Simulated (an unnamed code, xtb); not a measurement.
Final energies of C2H6N (drawn as CC[NH]), multiplicity 2 in kcal/mol relative to the start "torsions set: C1-C2-N3-H9 = 180 deg, H4-C1-C2-N3 = 180 deg", each level at its own relaxed geometry (xtb for GFN2-xTB, else the unnamed code in def2-TZVP; the unnamed code runs unrestricted). A star marks a level that ends at another structure (bonds, symmetry or shape) than PBE0-D3(BJ). An optimiser finds the nearest stationary point, so a lower structure may exist.

GFN2-xTB has no spin polarisation.

The structure taken as zero, at PBE0-D3(BJ)/def2-TZVP:

```xyz
9

C     -0.9969     0.3102    -0.0175
C      0.3721    -0.3298    -0.1109
N      1.3820     0.4662     0.5164
H     -1.7558    -0.3096    -0.5005
H     -0.9932     1.2898    -0.4995
H     -1.2806     0.4522     1.0271
H      0.3592    -1.3363     0.3422
H      0.6433    -0.5086    -1.1659
H      2.2697    -0.0340     0.4085
```
Charge 0, spin multiplicity 2.

```json
[
 {"start": "torsions set: C1-C2-N3-H9 = -60 deg, H4-C1-C2-N3 = 180 deg", "ends at PBE0-D3(BJ) as": "same bonds (C1); against the zero: another conformation, C–C–N–H torsions 44° against 180°", "GFN2-xTB": "-1.1*", "PBE0-D3(BJ)": "0.7"},
 {"start": "torsions set: C1-C2-N3-H9 = 180 deg, H4-C1-C2-N3 = 180 deg", "ends at PBE0-D3(BJ) as": "same bonds (Cs)", "GFN2-xTB": "0.0", "PBE0-D3(BJ)": "0.0"}
]
```

* torsions set: C1-C2-N3-H9 = -60 deg, H4-C1-C2-N3 = 180 deg, GFN2-xTB: same bonds (Cs); against PBE0-D3(BJ): another conformation, C–C–N–H torsions 0° against 44°.
